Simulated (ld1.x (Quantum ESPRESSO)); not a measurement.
## Building the PAW potential for Fm (revPBE, scalar-relativistic).

ld1.x (Quantum ESPRESSO) 7.5 input, shortened:

```
&input
   title='Fm', zed=100., rel=1, dft='REVPBE', iswitch=3,
   config='[Rn] 5f12 6d0 7s0 7p0'
 /
 &inputp
   pseudotype=3, lpaw=.true., tm=.true., lloc=-1, rcloc=3.05,
   nlcc=.false.,
   which_augfun='BESSEL', rmatch_augfun=1.15
 /
8
7S  1  0   0.00   0.00  2.70  3.35  0.0
7S  1  0   0.00   1.45  2.70  3.35  0.0
6P  2  1   6.00   0.00  2.85  3.05  0.0
7P  3  1   0.00   0.00  2.85  3.05  0.0
6D  3  2   0.00   0.00  2.40  3.30  0.0
6D  3  2   0.00  -0.55  2.40  3.30  0.0
5F  4  3  12.00   0.00  1.25  1.70  0.0
5F  4  3   0.00   0.25  1.25  1.70  0.0
 &test
   configts(1)='5f12 6p6 6d0 7s0 7p0'
 /
```

All-electron outer shells of the reference configuration (revPBE, scalar-relativistic, ld1.x):

```tsv
shell	level (eV)	outermost node (bohr)	outermost maximum (bohr)
5d	-151.11	0.37	0.68
6s	-74.82	0.66	1.14
6p	-39.56	0.76	1.39
5f	-19.61	0.37	0.82
7s	-15.71	1.49	2.91
6d	-12.94	0.91	2.11
7p	-10.13	1.92	3.89
```

Results:

```json
{"Cutoffs needed": "70 Ry and 110 Ry (the cutoffs (Ry, on a coarse ladder) from which the occupation-weighted sum of valence levels, in a spherical-Bessel basis at the reference potential, stays within 10 and 1 mRy of its value at 400 Ry)", "Ghost test": "no extra level below or beside the all-electron valence levels (s, p, d, f tested) (spherical-Bessel basis up to 400 Ry, 20 bohr box)", "Configuration tests": "test run stopped at test 1 of 7 (negative rho)", "Lowest eigenvalue of the overlap operator": "0.38 (f channel)"}
```

Generation and tests took about 1.8 s on one core of a shared server CPU.
